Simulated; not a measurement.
# How the barrier moves along a series

1,2-elimination: in every member these bonds form or tighten: H–S; these break or loosen: B–S, H–N. Only the spectator groups change.

Gas-phase electronic energies, without zero-point energy, by CCSD(T) at an estimated basis limit (MP2 extrapolated from triple and quadruple zeta, plus CCSD(T) − MP2 in triple zeta); the program, def2-TZVPP and QZVPP, frozen cores, on PBE0-D4/def2-TZVP structures. Extrapolation: Hartree–Fock as exp(−7.88 √X), correlation as X^−2.97. All energies, in eV, count from the reactant; the end structure is reached by relaxing down from the saddle. Brackets give SMILES, or, where every atom is bracketed, only which atoms are joined. Steps whose reference was doubtful or whose search ended elsewhere are left out.

| reactants | products | saddle | end structure | saddle by PBE-D4/TZ |
| --- | --- | --- | --- | --- |
| CH₆BNS ([CH3][NH][BH][SH]) | CH₄BN ([BH][N][CH3]) + H₂S | 2.842 | 1.885 | 2.573 |
| CH₅BFNS ([CH3][NH][B]([F])[SH]) | CH₃BFN ([CH3][N][B][F]) + H₂S | ? | 2.438 | 2.672 |
| CH₆BNS ([CH3][B]([NH2])[SH]) | CH₄BN ([CH3][B][NH]) + H₂S | 2.835 | 1.924 | 2.539 |
| C₂H₈BNS ([CH3][NH][B]([CH3])[SH]) | C₂H₆BN ([CH3][B][N][CH3]) + H₂S | 2.786 | 1.767 | 2.494 |

(1) What is the height of the saddle for CH₅BFNS ([CH3][NH][B]([F])[SH])? (An estimate is asked for; the value comes from the calculation.)

(2) How do the PBE-D4 saddles lie against the coupled-cluster estimate?

The T1 diagnostic stays at or below 0.015.

For scale, one of the runs: CCSD(T)/def2-TZVPP, 278 basis functions, launched by `dft run in.yaml --threads 8 --pin off --events-out ev --progress --plain --max-ram 19148MiB`. Time: 99 s of wall clock on 8 CPU threads of a Oxide Virtual Turin-like; the host was shared. Peak host memory: 7.9 GiB.

Answers

(1) By the calculation: 2.986 eV relative to the reactant, the highest of the series.

(2) All lower, by 0.269 to 0.313 eV.
